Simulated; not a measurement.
Exchange energies: the exact (Fock) value of the Kohn-Sham orbitals and density-functional approximations, as 100 (|E| - |E exact|)/|E exact|, negative where the magnitude is too small. Species: Bi [Hg] 6p3; Xe [Xe]; Ba2+ [Xe]; Am2+ [Rn] 5f7. Calculated with a radial shooting solver on a logarithmic mesh with Libxc functionals: non-relativistic Kohn-Sham, exchange-only B88, spin-polarised, spherical densities, point nucleus. Every spin shell is full or empty, so the densities are truly spherical. Functionals are evaluated on that one density, not self-consistently.

exact (hartree): Bi -366.084; Xe -178.992; Ba2+ -188.823; Am2+ -454.522
LDA: Bi -3.75; Xe -4.72; Ba2+ -4.66; Am2+ -3.52
B88: Bi +0.05; Xe +0.01; Ba2+ +0.01; Am2+ +0.06
PBEsol: Bi -1.79; Xe -2.22; Ba2+ -2.19; Am2+ -1.67
PW86: Bi -0.42; Xe -0.24; Ba2+ -0.25; Am2+ -0.45
AM05: Bi -3.57; Xe -4.42; Ba2+ -4.36; Am2+ -3.35
SOGGA: Bi -1.79; Xe -2.24; Ba2+ -2.21; Am2+ -1.68
G96: Bi +0.45; Xe +0.34; Ba2+ +0.35; Am2+ +0.48
EV93: Bi -0.54; Xe -0.38; Ba2+ -0.39; Am2+ -0.55
APBE: Bi +0.22; Xe +0.28; Ba2+ +0.27; Am2+ +0.21
revTPSS: Bi -0.91; Xe -0.94; Ba2+ -0.94; Am2+ -0.89
SCAN: Bi +0.04; Xe +0.14; Ba2+ +0.13; Am2+ +0.02
MS2: Bi -0.68; Xe -0.62; Ba2+ -0.62; Am2+ -0.67
MVS: Bi +0.06; Xe +0.05; Ba2+ +0.05; Am2+ +0.04

Cost: 4 timed runs behind this needed 0.32 to 0.48 s of wall time each, on one thread (processor not recorded).
